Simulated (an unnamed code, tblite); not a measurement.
Spin states of Cu(AsH3)(SeMe) (CH6AsCuSe), each relaxed with PBE-D4/def2-SVP in the unnamed code. Electronic energies in the gas phase.

The xTB rows come from tblite. Correlated methods freeze 28 core orbitals; core or outer-core shells of As, Se are correlated, in sets that lack core-valence functions. The rows differ in basis, and correlated rows in double-zeta sets carry the largest basis error. In CCSD on the charge 0 triplet the largest single amplitude is 0.46, so its Hartree–Fock determinant may place the open shell otherwise than the density functionals do.

Singlet geometry:

```xyz
10

Cu   -0.051    0.760   -0.396
As    0.897    2.114    1.181
H     0.349    2.182    2.608
H     0.951    3.623    0.951
H     2.365    1.956    1.585
Se   -0.985   -0.510   -2.008
C    -0.887   -2.273   -1.095
H     0.160   -2.563   -0.888
H    -1.331   -3.016   -1.785
H    -1.468   -2.273   -0.153
```

Triplet geometry:

```csv
atom,x (Å),y (Å),z (Å)
Cu1,-1.144,-1.552,0.106
As2,-0.784,-0.006,-1.746
H3,-0.213,1.404,-2.178
H4,-2.192,0.258,-2.281
H5,-0.289,-0.739,-2.996
Se6,-0.869,0.037,1.834
C7,1.098,0.124,1.814
H8,1.544,-0.888,1.778
H9,1.425,0.648,2.733
H10,1.426,0.714,0.936
```

Run but left out: HF/def2-SVP, HF/def2-TZVP, MP2/def2-SVP, MP2/def2-TZVP (triplet: a determinant that CCSD turns far, T1 0.056).

Only these spin states were relaxed.

Second-order perturbation terms are unreliable where d shells bring near-degenerate states, and here PBE-QIDH/def2-TZVP lies more than 0.4 eV from the median of the functionals without such a term.

**Question.** Estimate which spin state lies lowest at each of these levels, and by how much: GFN1-xTB; GFN2-xTB; PBE-D4/def2-TZVP; r2SCAN-D4/def2-TZVP; PBE0-D4/def2-TZVP; BHLYP-D4/def2-TZVP; PBE-QIDH/def2-TZVP; CCSD/def2-SVP; CCSD(T)/def2-SVP.

**Answer.** 
```
              level  triplet − singlet (kcal/mol)  lowest of these                                   remarks
           GFN1-xTB                          74.9          singlet                                         –
           GFN2-xTB                          87.3          singlet                                         –
   PBE-D4/def2-TZVP                          55.0          singlet                                         –
r2SCAN-D4/def2-TZVP                          55.4          singlet                                         –
  PBE0-D4/def2-TZVP                          60.1          singlet                                         –
 BHLYP-D4/def2-TZVP                          64.3          singlet                                         –
 PBE-QIDH/def2-TZVP                          83.0          singlet  test for broken spin undecided (singlet)
      CCSD/def2-SVP                          67.7          singlet                large T1 (0.056) (triplet)
   CCSD(T)/def2-SVP                          67.2          singlet                large T1 (0.056) (triplet)
```

Change of the triplet − singlet gap on mixing in exact exchange, in kcal/mol: PBE to PBE0 (25 % exact exchange) 5.1. The xTB methods have no spin-polarisation term.

```
  state  donor atoms  mean metal–ligand distance (Å)  range (Å)  Mulliken spin on the metal (PBE0)
singlet            2                           2.270  2.26–2.28                                  0
triplet            2                           2.401  2.36–2.44                               1.06
```

⟨S²⟩ at PBE0-D4/def2-TZVP: singlet 0.00 (pure 0.00), triplet 2.01 (pure 2.00).

Time and hardware: 18 timed runs behind this (inputs of 10 atoms), on 1 to 4 threads of Arm Neoverse V2. For example: PBE-D4/def2-TZVP single point in the unnamed code (2 runs), 2.6 to 6 s each on 4 threads; PBE0-D4/def2-TZVP single point in the unnamed code (2 runs), 4.9 to 11 s each on 4 threads; r2SCAN-D4/def2-TZVP single point in the unnamed code (2 runs), 5.5 to 13 s each on 4 threads; BHLYP-D4/def2-TZVP single point in the unnamed code (2 runs), 6 to 20 s each on 4 threads; PBE-D4/def2-SVP relaxation in the unnamed code (2 runs), 5.5 to 66 s each on 4 threads. Each time covers all that its run computed. The hosts were shared with other jobs. The unnamed code was a development build.
